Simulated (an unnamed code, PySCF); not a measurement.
This triplet is an excited state, 1.89 eV above the relaxed singlet at the level composite: frozen-core CCSD(T) with HF/cc-pVQZ and the correlation energy extrapolated as X^-3 from cc-pVTZ and cc-pVQZ, plus CCSDT(Q) minus CCSD(T) in cc-pVDZ // PBE0-D3(BJ)/def2-TZVP (unnamed code).

All values below come from PBE0-D3(BJ)/def2-TZVP in PySCF.

```python
import json, numpy as np
from pyscf import gto, dft
from fastk import lowrank_exchange
atoms = """
F      1.421842    -0.266748    -0.000004
Ge    -0.089320     0.606026    -0.000001
H     -1.332522    -0.339279     0.000005
"""
def scf(charge, spin, dm0=None):
    mol = gto.M(atom=atoms, basis='def2-tzvp', ecp={}, charge=charge, spin=spin, verbose=4, max_memory=1680)
    mf = dft.KS(mol, xc='pbe0').density_fit(auxbasis="def2-universal-jkfit")
    mf.disp = 'd3bj'
    mf.grids.level = 3
    mf.conv_tol = 1e-8
    mf.max_cycle = 60
    mf.kernel(dm0)
    if not mf.converged:
        mf = mf.newton().run(mf.mo_coeff, mf.mo_occ).undo_soscf()
    return mf
mf = scf(0, 2)
lowrank_exchange(mf)  # same exchange matrices as the stock routine, built faster for response steps
mo, _, stable, _ = mf.stability(return_status=True)
if not stable:
    mf.kernel(mf.make_rdm1(mo, mf.mo_occ))
e, occ = np.ravel(mf.mo_energy), np.ravel(mf.mo_occ)
ev = 27.211386245988
occupied, empty = np.sort(e[occ > 0]) * ev, np.sort(e[occ == 0]) * ev
print("highest occupied levels (eV):", np.round(occupied[-6:], 3))
print("lowest empty levels (eV):", np.round(empty[:6], 3))
res = dict(converged=bool(mf.converged), energy=mf.e_tot, dispersion=float(mf.get_dispersion()) if mf.do_disp() else 0.0, nlc=bool(mf.do_nlc()), nao=mf.mol.nao, cycles=mf.cycles,
           occupied=occupied[-8:].tolist(), empty=empty[:8].tolist(), dipole=mf.dip_moment().tolist(), s2=float(mf.spin_square()[0]),
           mulliken=mf.mulliken_pop(verbose=3)[1].tolist(), meta_lowdin=mf.mulliken_meta(verbose=3)[1].tolist())
res["spin_pop"] = mf.mulliken_spin_pop(verbose=3)[1].tolist()
json.dump(res, open("result.json", "w"))
```

Output (fastk is a local helper that only speeds up exchange builds; the second block of atomic charges is the meta-Löwdin one):

```
nuclear repulsion = 99.9034584175793
number of shells = 31
number of NR pGTOs = 154
number of NR cGTOs = 85
basis = def2-tzvp
ecp = {}

******** <class 'pyscf.df.df_jk.DFUKS'> ********
method = DFUKS
initial guess = minao
damping factor = 0
level_shift factor = 0
DIIS = <class 'pyscf.scf.diis.CDIIS'>
diis_start_cycle = 1
diis_space = 8
diis_damp = 0
SCF conv_tol = 1e-08
SCF conv_tol_grad = None
SCF max_cycles = 60
direct_scf = False
number electrons alpha = 22  beta = 20
XC library pyscf.dft.libxc version 7.1.2
    S. Lehtola, C. Steigemann, M. J. T. Oliveira, and M. A. L. Marques,  SoftwareX 7, 1–5 (2018)
XC functionals = pbe0
    C. Adamo and V. Barone,  J. Chem. Phys. 110, 6158 (1999)
    M. Ernzerhof and G. E. Scuseria,  J. Chem. Phys. 110, 5029 (1999)
radial grids:
    Treutler-Ahlrichs [JCP 102, 346 (1995); DOI:10.1063/1.469408] (M4) radial grids

becke partition: Becke, JCP 88, 2547 (1988); DOI:10.1063/1.454033
grids dens level: 3
symmetrized grids: False
small_rho_cutoff = 0
tot grids = 44712
******** <class 'pyscf.df.df.DF'> ********
auxbasis = def2-universal-jkfit
Calc dispersion correction with DFTD3.
Parameters: xc=pbe0, version=d3bj, atm=False
init E= -2176.43589194116
  alpha nocc = 22  HOMO = -0.108828874187772  LUMO = -0.0233257179727957
  beta  nocc = 20  HOMO = -0.451247733863866  LUMO = -0.225686395170577

WARN: HOMO -0.108828874187772 >= LUMO -0.225686395170577

cycle= 1 E= -2176.97413277341  delta_E= -0.538  |g|= 0.601  |ddm|= 1.18
  alpha nocc = 22  HOMO = -0.191330229527798  LUMO = 0.0118076531474551
  beta  nocc = 20  HOMO = -0.267269699892014  LUMO = -0.182280221409087
  HOMO = -0.191330229528  LUMO = -0.182280221409  gap/eV = 0.24626
cycle= 2 E= -2176.57985657305  delta_E= 0.394  |g|= 1.25  |ddm|= 0.863
  alpha nocc = 22  HOMO = -0.200509558605894  LUMO = 0.00137365841029435
  beta  nocc = 20  HOMO = -0.437029624559443  LUMO = -0.178820931728183
  HOMO = -0.200509558606  LUMO = -0.178820931728  gap/eV = 0.59018
cycle= 3 E= -2177.05946291365  delta_E= -0.48  |g|= 0.19  |ddm|= 0.626
  alpha nocc = 22  HOMO = -0.196801540079889  LUMO = 0.0110737962602272
  beta  nocc = 20  HOMO = -0.41252741900335  LUMO = -0.168449749706468
  HOMO = -0.19680154008  LUMO = -0.168449749706  gap/eV = 0.77149
cycle= 4 E= -2177.06840710552  delta_E= -0.00894  |g|= 0.0329  |ddm|= 0.0921
  alpha nocc = 22  HOMO = -0.199399418459691  LUMO = 0.0122618568751136
  beta  nocc = 20  HOMO = -0.413826384759672  LUMO = -0.163992525316154
  HOMO = -0.19939941846  LUMO = -0.163992525316  gap/eV = 0.96347
cycle= 5 E= -2177.06872787293  delta_E= -0.000321  |g|= 0.00603  |ddm|= 0.0319
  alpha nocc = 22  HOMO = -0.198716538430403  LUMO = 0.0127047607952306
  beta  nocc = 20  HOMO = -0.414840940952312  LUMO = -0.16208442348659
  HOMO = -0.19871653843  LUMO = -0.162084423487  gap/eV = 0.99681
cycle= 6 E= -2177.06875950466  delta_E= -3.16e-05  |g|= 0.00188  |ddm|= 0.00881
  alpha nocc = 22  HOMO = -0.198957277920876  LUMO = 0.0127848483600346
  beta  nocc = 20  HOMO = -0.414761324529634  LUMO = -0.162087727810743
  HOMO = -0.198957277921  LUMO = -0.162087727811  gap/eV = 1.00327
cycle= 7 E= -2177.06876317759  delta_E= -3.67e-06  |g|= 0.000742  |ddm|= 0.00398
  alpha nocc = 22  HOMO = -0.198996441520379  LUMO = 0.0127976100610425
  beta  nocc = 20  HOMO = -0.414729423988222  LUMO = -0.162076986094057
  HOMO = -0.19899644152  LUMO = -0.162076986094  gap/eV = 1.00463
cycle= 8 E= -2177.06876388895  delta_E= -7.11e-07  |g|= 0.000232  |ddm|= 0.00156
  alpha nocc = 22  HOMO = -0.199021741901795  LUMO = 0.0128259198392158
  beta  nocc = 20  HOMO = -0.414727187025986  LUMO = -0.162078181818416
  HOMO = -0.199021741902  LUMO = -0.162078181818  gap/eV = 1.00529
cycle= 9 E= -2177.06876398534  delta_E= -9.64e-08  |g|= 7.69e-05  |ddm|= 0.000727
  alpha nocc = 22  HOMO = -0.199019188318651  LUMO = 0.0128343393530059
  beta  nocc = 20  HOMO = -0.414733550852204  LUMO = -0.162080630003018
  HOMO = -0.199019188319  LUMO = -0.162080630003  gap/eV = 1.00515
cycle= 10 E= -2177.06876399177  delta_E= -6.44e-09  |g|= 2.33e-05  |ddm|= 0.000175
  alpha nocc = 22  HOMO = -0.199023503297404  LUMO = 0.0128304712841683
  beta  nocc = 20  HOMO = -0.414742250053115  LUMO = -0.162085980383843
  HOMO = -0.199023503297  LUMO = -0.162085980384  gap/eV = 1.00512
Extra cycle  E= -2177.06876399205  delta_E= -2.74e-10  |g|= 2.55e-05  |ddm|= 4.38e-05
converged SCF energy = -2177.06876399205  <S^2> = 2.0037112  2S+1 = 3.0024731
uhf_internal: lowest eigs of H = [0.21900974 0.32076373 0.33027423]
<class 'pyscf.df.df_jk.DFUKS'> wavefunction is stable in the internal stability analysis
highest occupied levels (eV): [-11.778 -11.76  -11.516 -11.286  -8.459  -5.416]
lowest empty levels (eV): [-4.411 -1.538 -0.456  0.349  0.902  2.108]
Calc dispersion correction with DFTD3.
Parameters: xc=pbe0, version=d3bj, atm=False
Dipole moment(X, Y, Z, Debye): -1.71947,  0.84023,  0.00000
 ** Mulliken atomic charges   ( Nelec_alpha | Nelec_beta ) **
charge of  0F =     -0.34858  (     4.72021      4.62837 )
charge of  1Ge =      0.25477  (    16.70099     15.04424 )
charge of  2H =      0.09382  (     0.57879      0.32739 )
 ** Mulliken pop alpha/beta on meta-lowdin orthogonal AOs **
 ** Mulliken atomic charges   ( Nelec_alpha | Nelec_beta ) **
charge of  0F =     -0.47087  (     4.79683      4.67404 )
charge of  1Ge =      0.45327  (    16.60966     14.93707 )
charge of  2H =      0.01760  (     0.59351      0.38889 )
 ** Mulliken Spin Density (per atom)  **
spin density of  0 F =      0.09184
spin density of  1 Ge =      1.65676
spin density of  2 H =      0.25140
```

Cost: about 24 core-seconds (a rough figure).
